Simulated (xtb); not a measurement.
xtb input (GFN2-xTB):

```bash
xtb mol.xyz --gfn 2 --sp --chrg 0 --uhf 1
```
mol.xyz:
```
9

O      1.96946540    -0.09196983     0.48535640
C      0.69896131     0.09212654     0.10770078
C      0.06274568     1.08188056    -0.54579633
C     -1.31224408     0.73583148    -0.67239034
C     -1.42659284    -0.47357895    -0.07208294
O     -0.19879993    -0.88632719     0.41437876
H      2.04222819    -0.94042763     0.94050529
H     -2.10097748     1.29956986    -1.13937712
H     -2.24379493    -1.15032391     0.09640363
```

Output:

```
-----------------------------------------------------------
     |                   =====================                   |
     |                           x T B                           |
     |                   =====================                   |
     |                         S. Grimme                         |
     |          Mulliken Center for Theoretical Chemistry        |
     |                    University of Bonn                     |
      -----------------------------------------------------------

   xtb is free software: you can redistribute it and/or modify it under
   the terms of the GNU Lesser General Public License as published by
   the Free Software Foundation, either version 3 of the License, or
   (at your option) any later version.

   xtb is distributed in the hope that it will be useful,
   but WITHOUT ANY WARRANTY; without even the implied warranty of
   MERCHANTABILITY or FITNESS FOR A PARTICULAR PURPOSE.  See the
   GNU Lesser General Public License for more details.

   Cite this work as:
   * C. Bannwarth, E. Caldeweyher, S. Ehlert, A. Hansen, P. Pracht,
     J. Seibert, S. Spicher, S. Grimme, WIREs Comput. Mol. Sci., 2020, 11,
     e01493. DOI: 10.1002/wcms.1493

   for GFN2-xTB:
   * C. Bannwarth, S. Ehlert and S. Grimme., J. Chem. Theory Comput., 2019,
     15, 1652-1671. DOI: 10.1021/acs.jctc.8b01176
   for GFN1-xTB:
   * S. Grimme, C. Bannwarth, P. Shushkov, J. Chem. Theory Comput., 2017,
     13, 1989-2009. DOI: 10.1021/acs.jctc.7b00118
   for GFN0-xTB:
   * P. Pracht, E. Caldeweyher, S. Ehlert, S. Grimme, ChemRxiv, 2019, preprint.
     DOI: 10.26434/chemrxiv.8326202.v1
   for GFN-FF:
   * S. Spicher and S. Grimme, Angew. Chem. Int. Ed., 2020, 59, 15665-15673.
     DOI: 10.1002/anie.202004239

   for ALPB and GBSA implicit solvation:
   * S. Ehlert, M. Stahn, S. Spicher, S. Grimme, J. Chem. Theory Comput.,
     2021, 17, 4250-4261. DOI: 10.1021/acs.jctc.1c00471

   for ddCOSMO and CPCM-X implicit solvation:
   * M. Stahn, S. Ehlert, S. Grimme, J. Phys. Chem. A,
     2023, XX, XXXX-XXXX. DOI: 10.1021/acs.jpca.3c04382

   for DFT-D4:
   * E. Caldeweyher, C. Bannwarth and S. Grimme, J. Chem. Phys., 2017,
     147, 034112. DOI: 10.1063/1.4993215
   * E. Caldeweyher, S. Ehlert, A. Hansen, H. Neugebauer, S. Spicher,
     C. Bannwarth and S. Grimme, J. Chem. Phys., 2019, 150, 154122.
     DOI: 10.1063/1.5090222
   * E. Caldeweyher, J.-M. Mewes, S. Ehlert and S. Grimme, Phys. Chem. Chem. Phys.
     2020, 22, 8499-8512. DOI: 10.1039/D0CP00502A

   for sTDA-xTB:
   * S. Grimme and C. Bannwarth, J. Chem. Phys., 2016, 145, 054103.
     DOI: 10.1063/1.4959605

   in the mass-spec context:
   * V. Asgeirsson, C. Bauer and S. Grimme, Chem. Sci., 2017, 8, 4879.
[...]
         ::                     SUMMARY                     ::
         :::::::::::::::::::::::::::::::::::::::::::::::::::::
         :: total energy             -18.095589172344 Eh    ::
         :: gradient norm              0.023395415723 Eh/a0 ::
         :: HOMO-LUMO gap              3.898793787493 eV    ::
         ::.................................................::
         :: SCC energy               -18.295625050756 Eh    ::
         :: -> isotropic ES            0.030077211881 Eh    ::
         :: -> anisotropic ES         -0.000043150936 Eh    ::
         :: -> anisotropic XC          0.001570389530 Eh    ::
         :: -> dispersion             -0.005105686272 Eh    ::
         :: repulsion energy           0.200035878412 Eh    ::
         :: add. restraining           0.000000000000 Eh    ::
         :: total charge               0.000000000000 e     ::
         :::::::::::::::::::::::::::::::::::::::::::::::::::::

           -------------------------------------------------
          |                Property Printout                |
           -------------------------------------------------

    * Orbital Energies and Occupations

         #    Occupation            Energy/Eh            Energy/eV
      -------------------------------------------------------------
         1        2.0000           -0.7511160             -20.4389
       ...           ...                  ...                  ...
         4        2.0000           -0.6664291             -18.1345
         5        2.0000           -0.6324654             -17.2103
         6        2.0000           -0.5924286             -16.1208
         7        2.0000           -0.5847230             -15.9111
         8        2.0000           -0.5756942             -15.6654
         9        2.0000           -0.5425266             -14.7629
        10        2.0000           -0.5246332             -14.2760
        11        2.0000           -0.5144954             -14.0001
        12        2.0000           -0.4856376             -13.2149
        13        2.0000           -0.4758428             -12.9483
        14        2.0000           -0.4327008             -11.7744
        15        2.0000           -0.3812651             -10.3748
        16        1.0000           -0.3593249              -9.7777 (HOMO)
        17                         -0.2160469              -5.8789 (LUMO)
        18                         -0.1563128              -4.2535
        19                          0.0380841               1.0363
        20                          0.0662554               1.8029
        21                          0.1276303               3.4730
        22                          0.1538470               4.1864
        23                          0.2039602               5.5500
        24                          0.2697964               7.3415
        25                          0.4118700              11.2076
        26                          0.5122487              13.9390
        27                          0.6653895              18.1062
      -------------------------------------------------------------
                  HL-Gap            0.1432780 Eh            3.8988 eV
             Fermi-level           -0.3289905 Eh           -8.9523 eV

     #   Z          covCN         q      C6AA      α(0)
     1   8 O        1.659    -0.373    20.341     6.088
     2   6 C        2.911     0.260    22.629     7.800
     3   6 C        2.111    -0.097    33.512     9.354
     4   6 C        2.984    -0.047    29.171     8.860
     5   6 C        3.028     0.054    26.755     8.484
     6   8 O        1.728    -0.243    18.016     5.731
     7   1 H        0.805     0.328     0.643     1.259
     8   1 H        0.926     0.058     2.217     2.328
     9   1 H        0.926     0.060     2.199     2.319

 Mol. C6AA /au·bohr⁶  :       1125.289231
 Mol. C8AA /au·bohr⁸  :      27409.792962
 Mol. α(0) /au        :         52.224502

Wiberg/Mayer (AO) data.
largest (>0.10) Wiberg bond orders for each atom

 ---------------------------------------------------------------------------
     #   Z sym  total        # sym  WBO       # sym  WBO       # sym  WBO
 ---------------------------------------------------------------------------
     1   8 O    2.136 --     2 C    1.090     7 H    0.872
     2   6 C    3.886 --     3 C    1.572     1 O    1.090     6 O    1.068
                             5 C    0.125
     3   6 C    3.121 --     2 C    1.572     4 C    1.276
     4   6 C    3.980 --     5 C    1.632     3 C    1.276     8 H    0.970
     5   6 C    3.882 --     4 C    1.632     6 O    1.062     9 H    0.963
                             2 C    0.125
     6   8 O    2.366 --     2 C    1.068     5 C    1.062
     7   1 H    0.892 --     1 O    0.872
     8   1 H    0.997 --     4 C    0.970
     9   1 H    0.996 --     5 C    0.963
 ---------------------------------------------------------------------------

Topologies differ in total number of bonds
Writing topology from bond orders to xtbtopo.mol

molecular dipole:
                 x           y           z       tot (Debye)
 q only:       -0.216      -0.366       0.142
   full:       -0.302      -0.649       0.268       1.943
molecular quadrupole (traceless):
                xx          xy          yy          xz          yz          zz
 q only:        1.627      -2.769      -0.922       2.177      -1.029      -0.705
  q+dip:        0.497      -3.766       0.079       2.543      -2.005      -0.576
   full:        0.599      -3.608      -0.336       2.336      -1.411      -0.263

           -------------------------------------------------
          | TOTAL ENERGY              -18.095589172344 Eh   |
          | GRADIENT NORM               0.023395415723 Eh/α |
          | HOMO-LUMO GAP               3.898793787493 eV   |
           -------------------------------------------------

------------------------------------------------------------------------
------------------------------------------------------------------------
 total:
 SCF:
Note: The following floating-point exceptions are signalling: IEEE_UNDERFLOW_FLAG IEEE_DENORMAL
normal termination of xtb
```
